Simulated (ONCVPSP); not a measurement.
## Building the ONCV potential for erbium (PBEsol, scalar-relativistic).

- Element: erbium (Er)
- Generator: ONCVPSP 4.0.1
- Type: optimised norm-conserving Vanderbilt (ONCV)
- Functional: PBEsol
- Relativity: scalar-relativistic
- Frozen core: [Kr] 4d10
- Valence charge: 22
- Reference configuration: 4f12 5s2 5p6 6s0.5 (charge +1.5)
- Partial waves: 5s+6s: rc 2.25 bohr, ncon 5, nbas 8, qcut 5.5 1/bohr, 3 projectors, debl 2.5 Ha; 5p: rc 2.20 bohr, ncon 3, nbas 6, qcut 6.3 1/bohr, 3 projectors, debl 0.9 Ha; d scattering state at 0.02 Ha: rc 1.95 bohr, ncon 5, nbas 10, qcut 4.8 1/bohr, 1 projector; 4f: rc 1.35 bohr, ncon 4, nbas 9, qcut 14.4 1/bohr, 2 projectors, debl 3.4 Ha
- Local potential: polynomial inside 1.30 bohr (lpopt 2, dvloc0 4 Ha)
- Core correction: Teter function, fcfact 3, rcfact 1

In the p channel the program set the typed energies aside and used -1.353, 0.250, 1.150 Ha. In the d channel the program set the typed energies aside and used 0.050 Ha.

All-electron outer shells of the reference configuration (PBEsol, scalar-relativistic, ld1.x):

| shell | level (eV) | outermost node (bohr) | outermost maximum (bohr) |
| --- | --- | --- | --- |
| 5s | -62.34 | 0.60 | 1.11 |
| 5p | -36.82 | 0.65 | 1.28 |
| 4f | -13.49 | – | 0.51 |
| 6s | -11.82 | 1.50 | 3.06 |

What the tests gave:

```json
{
  "Cutoffs needed": "81 Ha and 89 Ha (the cutoffs (Ha) at which the residual kinetic energy of the hardest occupied pseudo-wave falls to 1 and 0.1 mHa per electron)",
  "Ghost test": "no bound ghost flagged; no localised positive-energy state flagged",
  "Configuration tests": "tests left out (the all-electron energies of this program are off by 10 to 40 meV for near-neutral 4f atoms)",
  "rms error of d²Exc/dni dnj": "5.25 mHa without and 4.28 mHa with the model core"
}
```

Generation and tests took about 5.8 s on one core of a shared server CPU.
